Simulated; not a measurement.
Geometry (Å), basis def2-TZVPD:
```xyz
2

Sn     0.00000     0.00000    -0.53882
S      0.00000     0.00000     1.68382
```

Output of a run of the program:

```
WARN dft: RAYON_NUM_THREADS=1 ignored (pool sized by the plan → 1); use --threads N
Functional definition: r2SCAN
integrals: 0.03 GiB planned
697 factors; their error is unknown
mean field: 0.34 GiB planned
mean field evaluation 1: about -16669.4645 eV, gradient 1.4e1 eV
mean field evaluation 2: about -16665.6657 eV, gradient 2.8e1 eV
mean field evaluation 4: about -16670.6110 eV, gradient 1.7e0 eV
mean field evaluation 8: about -16670.6272 eV, gradient 5.7e-2 eV
mean field evaluation 16: about -16670.6211 eV, gradient 2.5e-4 eV
mean field -16670.62112447 eV, -612.6340265716 hartree, gradient 3.5e-5 eV, S^2 0.756924; 1 other end points of the search recorded, 0 dependent functions left out
reference -16670.62115495 eV, -612.6340276914 hartree; 20, 19 occupied and 82, 83 virtual orbitals, 697 factors
Total energy: -16670.62115495 eV, -612.6340276914 hartree
```

Q: Write an input that produces this run.

A: One answer among several that fit: 
Input:
```yaml
crystal:
  periodic: [false, false, false]
  atoms:
    - {symbol: Sn, position_ang: [-0.00000000, -0.00000000, -0.53882161]}
    - {symbol: S, position_ang: [0.00000000, 0.00000000, 1.68381755]}
basis:
  gaussian:
    orbitals: def2-TZVPD
hamiltonian:
  xc: {name: r2SCAN}
total_charge: -1
magnetization: {spin_polarized: true, initial_magnetization: 1}
```
